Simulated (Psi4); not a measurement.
Here is a job for Psi4.
```
memory 2 GB

molecule mol {
0 1
  C     0.011731   -0.727088   -0.798507
  S     0.002623   -0.013849    0.853379
  C    -0.016566    0.752614   -0.774407
  H    -0.888815   -1.259810   -1.072144
  H     0.930506   -1.224936   -1.077171
  H     0.882335    1.294024   -1.036144
  H    -0.936987    1.259150   -1.031117
}

set basis 3-21g
set reference rks

energy('pbe')
print_variables()
```

Question: What number of basis functions does PBE/3-21G (Psi4 1.11) give?

Answer: 39

Question: What is the computed nuclear repulsion energy (PBE/3-21G)?

Answer: 101.9243 Eh

Question: Predict the total energy from PBE/3-21G.

Answer: -474.0788 Eh
